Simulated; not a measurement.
Results of a calculation; reference values are marked as such.
Mt4+, 105 electrons, occupied as [Rn] 5f14 6d5 (the NIST ground configuration). Code: a radial shooting solver on a logarithmic mesh with Libxc functionals. Model: Dirac Kohn-Sham, BLYP, spin-unpolarised, spherical densities, finite nucleus; open shells fill j = l - 1/2 first; Fermi nuclear charge, rms radius 6.02 fm (estimated from 0.836 A^(1/3) + 0.57 fm).

X-ray form factor f0, the Fourier transform of the density (f0(0) = 105):

| sin(theta)/lambda (1/angstrom) | f0 (electrons) |
|---|---|
| 0.05 | 104.121 |
| 0.1 | 101.629 |
| 0.15 | 97.895 |
| 0.2 | 93.391 |
| 0.25 | 88.553 |
| 0.3 | 83.705 |
| 0.4 | 74.694 |
| 0.5 | 66.979 |
| 0.6 | 60.513 |
| 0.8 | 50.508 |
| 1 | 43.273 |
| 1.25 | 36.699 |
| 1.5 | 31.687 |
| 2 | 23.870 |

Cost: the calculation behind this took 0.21 s of wall time on one thread (processor not recorded).
